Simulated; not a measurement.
## Redistribution: SiH2F2 + C2H9FSi2 → SiH2(SiH3)F + C2H6F2Si

Gas-phase species: SiH2F2 `F[SiH2]F`, singlet; C2H9FSi2 `CC[SiH](F)[SiH3]`, singlet; SiH2(SiH3)F, singlet; C2H6F2Si `CC[SiH](F)F`, singlet. The partners trade F for SiH3; both sit on Si, so the bond types are kept.

Shapes, held fixed at every level: PBE0-D4/def2-TZVP. Flexible molecules stand in one conformer, not always the lowest. Programs: an electronic-structure code. The zero-point and thermal change to 298 K, harmonic and unscaled (PBE0-D4/def2-TZVP), is -0.6 kJ/mol.

```tsv
level	kind	ΔH(298 K) (kJ/mol)	less CCSD(T)/CBS estimate
HF/def2-SVP	Hartree–Fock	-11.3	-5.3
PBE-D4/def2-TZVPP	GGA	-7.1	-1.1
PBE0-D4/def2-TZVPP	global hybrid	-7.6	-1.6
r2SCAN0-D4/def2-TZVPP	global hybrid	-8.3	-2.3
B2PLYP/def2-TZVPP	double hybrid	-7.2	-1.2
MP2/def2-SVP	perturbation theory	-6.0	0.0
CCSD/def2-TZVPP	coupled cluster or CI	-6.7	-0.7
CCSD(T)/CBS estimate	coupled cluster or CI	-6.0	0.0
```

The highest level, CCSD(T)/CBS estimate, gives ΔH(298 K) = -6.0 kJ/mol; the levels span -11.3 to -6.0. The column of differences is taken from that level and isn't an error. No measured value is set beside it here. The CBS estimate extrapolates MP2 from def2-TZVPP and def2-QZVPP and adds CCSD(T) − MP2 in the triple-zeta set, cores frozen.

Time and hardware: 32 timed runs behind this (inputs of 5 to 14 atoms) took 0.3 s to 8 min of wall time each (median 5.1 s), on 2 to 4 threads of various Arm Neoverse and Intel Xeon processors (where recorded). Some hosts were shared with other jobs. The program was a development build.
